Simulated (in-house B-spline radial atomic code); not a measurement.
Radial electron density of neutral oganesson, [Rn] 5f14 6d10 7s2 7p6. Computed with an all-electron radial atomic-structure program (B-spline basis): scalar-relativistic (X2C) LDA VWN5, spin-polarised, spherical fractional occupations, Fermi nucleus of rms radius 6.13519 fm.

One-electron X2C: radii and densities carry no picture-change correction, so inner-shell <1/r> comes out high (for 1s by about 2 % at Z = 33, 5 % at 54, 10 % at 75, 30 % at 118) and <r> low.

Columns: r (bohr), 4πr²n(r) (electrons per bohr), bar.

```
0.000169    40.24 #######
0.000214    51.14 #########
 0.00027     63.4 ###########
 0.00034    77.19 #############
0.000429    92.86 ################
0.000541    110.2 ###################
0.000683    129.3 ######################
0.000861    149.6 ##########################
 0.00109    170.9 ##############################
 0.00137    191.1 #################################
 0.00173    209.8 ####################################
 0.00218    224.5 #######################################
 0.00275    233.1 ########################################
 0.00347    233.5 ########################################
 0.00438    224.4 #######################################
 0.00552    206.6 ####################################
 0.00697      184 ################################
 0.00879    164.5 ############################
  0.0111    158.2 ###########################
   0.014    172.9 ##############################
  0.0176    206.1 ####################################
  0.0223    242.4 ##########################################
  0.0281    254.5 ############################################
  0.0354    232.3 ########################################
  0.0447    199.7 ###################################
  0.0563    201.3 ###################################
  0.0711    238.8 #########################################
  0.0897    249.6 ###########################################
   0.113    204.2 ###################################
   0.143    173.7 ##############################
    0.18    195.6 ##################################
   0.227      183 ################################
   0.286    116.5 ####################
   0.361    84.96 ###############
   0.456    88.22 ###############
   0.575    70.77 ############
   0.725    45.66 ########
   0.915    31.16 #####
    1.15     21.1 ####
    1.46    12.63 ##
    1.84    7.613 #
    2.32     4.63 #
    2.92    2.533 
    3.69    1.073 
    4.65   0.3239 
    5.86  0.06285 
     7.4 0.006963 
    9.33 0.000409
```

On this grid the curve has 5 maxima, near 0.00347, 0.0281, 0.0897, 0.18, 0.456 bohr.

The 7s up radial function P(r) = rR(r), positive near the nucleus:

| r (bohr) | P |
| --- | --- |
| 0.000169 | 0.06298 |
| 0.00027 | 0.07885 |
| 0.000429 | 0.09494 |
| 0.000683 | 0.1109 |
| 0.00109 | 0.125 |
| 0.00173 | 0.1333 |
| 0.00275 | 0.1295 |
| 0.00438 | 0.1038 |
| 0.00697 | 0.04613 |
| 0.0111 | -0.04306 |
| 0.0176 | -0.1273 |
| 0.0281 | -0.1187 |
| 0.0447 | 0.05011 |
| 0.0711 | 0.1882 |
| 0.113 | -0.05663 |
| 0.18 | -0.2231 |
| 0.286 | 0.2743 |
| 0.456 | -0.003668 |
| 0.725 | -0.4616 |
| 1.15 | 0.4948 |
| 1.84 | 0.8587 |
| 2.92 | 0.3252 |
| 4.65 | 0.03669 |

Time and hardware: a run of the calculation behind this took 0.26 s of wall time on one thread (processor not recorded).
